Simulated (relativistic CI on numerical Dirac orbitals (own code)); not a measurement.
Slater and spin-orbit integrals, Db³⁸⁺

Calculated at this level of theory: Dirac-Coulomb-Breit CI, separate exchange-only KLI orbitals for each configuration, QED by a radiative potential, unscaled Slater integrals (own radial code, finite nucleus).

Slater integrals F^k, G^k are unscaled and averaged over j, outside the closed core [Kr] 4d10; ζ comes from projecting the Hamiltonian with its Breit term on Σ l·s of the shell.

- 4f¹⁴5s²5p⁵: ζ(5p) = 901380 cm⁻¹; <r>(5p) = 0.5287, <r^2>(5p) = 0.3135 (bohr units).
- 4f¹⁴5s²5p⁴5d: F^2(5p,5p) = 196350, ζ(5p) = 902730, F^2(5p,5d) = 186470, G^1(5p,5d) = 230060, G^3(5p,5d) = 147440, ζ(5d) = 93199 cm⁻¹; <r>(5p) = 0.5284, <r^2>(5p) = 0.3132, <r>(5d) = 0.5694, <r^2>(5d) = 0.3648 (bohr units).
- 4f¹⁴5s²5p⁴5f: F^2(5p,5p) = 196320, ζ(5p) = 903840, F^2(5p,5f) = 178210, G^2(5p,5f) = 165610, G^4(5p,5f) = 116430, ζ(5f) = 17200 cm⁻¹; <r>(5p) = 0.5284, <r^2>(5p) = 0.3133, <r>(5f) = 0.5947, <r^2>(5f) = 0.4013 (bohr units).

Averages of the first 10 configurations, taken without configuration mixing, which lowers the lowest level and can move excited configurations by several eV; other configurations of the list can lie among them:

| Configuration | Parity | States | Average energy above the lowest level (eV) |
| --- | --- | --- | --- |
| 4f¹⁴5s²5p⁵ | odd | 6 | 56.6 |
| 4f¹⁴5s5p⁶ | even | 2 | 274.7 |
| 4f¹⁴5s²5p⁴5d | even | 150 | 276.6 |
| 4f¹⁴5s²5p⁴5f | odd | 210 | 476.7 |
| 4f¹⁴5s5p⁵5d | odd | 120 | 491.2 |
| 4f¹⁴5s²5p⁴5g | even | 270 | 654.4 |
| 4f¹⁴5s5p⁵5f | even | 168 | 691.8 |
| 4f¹³5s²5p⁶ | odd | 14 | 536.3 |
| 4f¹⁴5s²5p³5d5f | even | 2800 | 697.5 |
| 4f¹⁴5p⁶5d | even | 10 | 714.5 |

Timing: the run behind this took 1.2 s of wall time on one thread of Arm Neoverse V1. The host was shared with other jobs.
